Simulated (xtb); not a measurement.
xtb input (GFN2-xTB):

```bash
xtb mol.xyz --gfn 2 --ohess tight --chrg 0 --uhf 0
```
mol.xyz:
```
12

C      2.34457214    -0.53085855    -0.31365612
C      1.37191480    -0.26406387     0.54790641
Si    -0.37516637     0.04241581     0.04242235
O     -0.41961350     0.42689195    -1.56736060
O     -1.42696501    -1.15227556     0.28971965
O     -0.85473985     1.30327059     1.02198370
H      2.17977352    -0.49647439    -1.38149736
H      3.38117933    -0.71219132     0.05622675
H      1.58974413    -0.31626641     1.64605779
H      0.10556164     1.19786223    -1.84349115
H     -1.45139673    -1.79832827    -0.45877618
H     -1.78253360     1.45135419     1.07532769
```

Output:

```
           -------------------------------------------------
          |                Calculation Setup                |
           -------------------------------------------------

           -------------------------------------------------
          |                 G F N 2 - x T B                 |
           -------------------------------------------------

        Reference                      10.1021/acs.jctc.8b01176
      * Hamiltonian:
        H0-scaling (s, p, d)           1.850000    2.230000    2.230000
        zeta-weighting                 0.500000
      * Dispersion:
        s8                             2.700000
        a1                             0.520000
        a2                             5.000000
        s9                             5.000000
      * Repulsion:
        kExp                           1.500000    1.000000
        rExp                           1.000000
      * Coulomb:
        alpha                          2.000000
        third order                    shell-resolved
        anisotropic                    true
        a3                             3.000000
        a5                             4.000000
        cn-shift                       1.200000
        cn-exp                         4.000000
        max-rad                        5.000000

          ...................................................
          :                      SETUP                      :
          :.................................................:
          :  # basis functions                  36          :
          :  # atomic orbitals                  35          :
          :  # shells                           19          :
          :  # electrons                        36          :
          :  max. iterations                   250          :
          :  Hamiltonian                  GFN2-xTB          :
          :  restarted?                      false          :
          :  GBSA solvation                  false          :
          :  PC potential                    false          :
          :  electronic temp.          300.0000000     K    :
          :  accuracy                    1.0000000          :
          :  -> integral cutoff          0.2500000E+02      :
          :  -> integral neglect         0.1000000E-07      :
          :  -> SCF convergence          0.1000000E-05 Eh   :
          :  -> wf. convergence          0.1000000E-03 e    :
          :  Broyden damping             0.4000000          :
          :  net charge                          0          :
          :  unpaired electrons                  0          :
          ...................................................

 iter      E             dE          RMSdq      gap      omega  full diag
   1    -21.5113112 -0.215113E+02  0.610E+00    4.84       0.0  T
   2    -21.5468678 -0.355566E-01  0.334E+00    4.71       1.0  T
   3    -21.5414709  0.539683E-02  0.136E+00    4.80       1.0  T
   4    -21.5511752 -0.970428E-02  0.536E-01    4.73       1.0  T
   5    -21.5527358 -0.156063E-02  0.248E-01    4.79       1.0  T
   6    -21.5528854 -0.149565E-03  0.976E-02    4.76       1.0  T
[...]
   Z      Z             #   av. dist./Å        max./Å        min./Å
   1 H    6 C           3     1.0806400     1.0838080     1.0784108
   6 C    6 C           1     1.3234618     1.3234618     1.3234618
   1 H    8 O           3     0.9521125     0.9521902     0.9519753
   8 O   14 Si          3     1.6280244     1.6288928     1.6272620

           -------------------------------------------------
          |               Frequency Printout                |
           -------------------------------------------------
 projected vibrational frequencies (cm⁻¹)
eigval :       -0.00    -0.00    -0.00     0.00     0.00     0.00
eigval :       41.61   132.54   150.27   187.16   223.35   251.65
eigval :      276.00   288.97   306.09   388.42   518.10   672.64
eigval :      817.32   826.52   829.92   847.18   922.59   941.40
eigval :      944.63  1016.57  1038.92  1287.62  1423.58  1680.87
eigval :     3031.00  3071.40  3098.53  3702.14  3703.13  3705.95
 reduced masses (amu)
   1: 16.70   2: 12.67   3: 16.94   4: 14.52   5: 14.45   6: 15.44   7:  8.99   8:  8.12
   9: 12.67  10:  7.44  11: 10.11  12:  4.13  13:  8.40  14: 10.57  15: 15.26  16: 14.65
  17:  6.65  18: 13.19  19:  4.31  20:  5.04  21:  5.86  22: 18.09  23:  4.94  24: 17.19
  25: 18.26  26:  3.70  27:  1.79  28:  3.87  29:  2.21  30: 11.23  31:  1.81  32:  1.62
  33:  1.99  34:  1.89  35:  1.89  36:  1.88
 IR intensities (km·mol⁻¹)
   1:  0.03   2:  0.04   3:  0.01   4:  0.03   5:  0.04   6:  0.03   7:  0.16   8: 23.49
   9: 11.53  10: 19.11  11: 22.72  12:239.28  13: 23.55  14: 11.31  15: 94.33  16: 49.19
  17: 26.56  18: 12.66  19:201.98  20:168.16  21:196.72  22:222.16  23:  4.55  24:356.83
  25:319.76  26: 22.21  27: 20.31  28:  5.65  29:  1.14  30: 21.27  31: 45.74  32: 46.57
  33: 56.16  34: 36.18  35: 29.59  36: 30.03
 Raman intensities (Ä⁴*amu⁻¹)
   1:  0.00   2:  0.00   3:  0.00   4:  0.00   5:  0.00   6:  0.00   7:  0.00   8:  0.00
   9:  0.00  10:  0.00  11:  0.00  12:  0.00  13:  0.00  14:  0.00  15:  0.00  16:  0.00
  17:  0.00  18:  0.00  19:  0.00  20:  0.00  21:  0.00  22:  0.00  23:  0.00  24:  0.00
  25:  0.00  26:  0.00  27:  0.00  28:  0.00  29:  0.00  30:  0.00  31:  0.00  32:  0.00
  33:  0.00  34:  0.00  35:  0.00  36:  0.00
Molecule has no symmetry elements
It seems to be the C1 point group
 output can be read by thermo (or use thermo option).
 writing <g98.out> molden fake output.
 recommended (thermochemical) frequency scaling factor: 1.0
           -------------------------------------------------
          |             Thermodynamic Functions             |
           -------------------------------------------------

c1  symmetry found (for desy threshold:  0.10E+00) used in thermo

          ...................................................
          :                      SETUP                      :
          :.................................................:
          :  # frequencies                          30      :
          :  # imaginary freq.                       0      :
          :  linear?                             false      :
          :  only rotor calc.                    false      :
          :  symmetry                               c1      :
          :  rotational number                       1      :
          :  scaling factor                  1.0000000      :
          :  rotor cutoff                   50.0000000 cm⁻¹ :
          :  imag. cutoff                  -20.0000000 cm⁻¹ :
          :.................................................:

    mode    ω/cm⁻¹     T·S(HO)/kcal·mol⁻¹    T·S(FR)/kcal·mol⁻¹   T·S(vib)
   ------------------------------------------------------------------------
       1     41.61    -1.54474 ( 32.41%)    -1.11040 ( 67.59%)    -1.25116
       2    132.54    -0.86726 ( 98.02%)    -0.76756 (  1.98%)    -0.86528
       3    150.27    -0.79569 ( 98.79%)    -0.73039 (  1.21%)    -0.79490
       4    187.16    -0.67257 ( 99.49%)    -0.66540 (  0.51%)    -0.67254
       5    223.35    -0.57595 ( 99.75%)    -0.61305 (  0.25%)    -0.57604
       6    251.65    -0.51251 ( 99.84%)    -0.57772 (  0.16%)    -0.51261
       7    276.00    -0.46462 ( 99.89%)    -0.55037 (  0.11%)    -0.46471
       8    288.97    -0.44126 ( 99.91%)    -0.53677 (  0.09%)    -0.44135
   ------------------------------------------------------------------------

   temp. (K)  partition function   enthalpy   heat capacity  entropy
                                   cal/mol     cal/K/mol   cal/K/mol   J/K/mol
 298.15  VIB   290.                 3904.925     23.937     23.374
         ROT  0.206E+06              888.752      2.981     27.301
         INT  0.599E+08             4793.677     26.918     50.674
         TR   0.106E+28             1481.254      4.968     39.878
         TOT                        6274.9310    31.8865    90.5523   378.8706

       T/K    H(0)-H(T)+PV         H(T)/Eh          T*S/Eh         G(T)/Eh
   ------------------------------------------------------------------------
    298.15    0.999974E-02    0.927566E-01    0.430243E-01    0.497323E-01
   ------------------------------------------------------------------------

         :::::::::::::::::::::::::::::::::::::::::::::::::::::
         ::                  THERMODYNAMIC                  ::
         :::::::::::::::::::::::::::::::::::::::::::::::::::::
         :: total free energy         -21.314639491786 Eh   ::
         ::.................................................::
         :: total energy              -21.364371812272 Eh   ::
         :: zero point energy           0.082756880589 Eh   ::
         :: G(RRHO) w/o ZPVE           -0.033024560103 Eh   ::
         :: G(RRHO) contrib.            0.049732320486 Eh   ::
         :::::::::::::::::::::::::::::::::::::::::::::::::::::

optimized geometry written to: xtbopt.xyz

           -------------------------------------------------
          | TOTAL ENERGY              -21.364371812272 Eh   |
          | TOTAL ENTHALPY            -21.271615192597 Eh   |
          | TOTAL FREE ENERGY         -21.314639491786 Eh   |
          | GRADIENT NORM               0.000289147376 Eh/α |
          | HOMO-LUMO GAP               4.789059318261 eV   |
           -------------------------------------------------

------------------------------------------------------------------------
------------------------------------------------------------------------
Note: The following floating-point exceptions are signalling: IEEE_UNDERFLOW_FLAG IEEE_DENORMAL
normal termination of xtb
 total:
 SCF:
 ANC optimizer:
 analytical hessian:
```
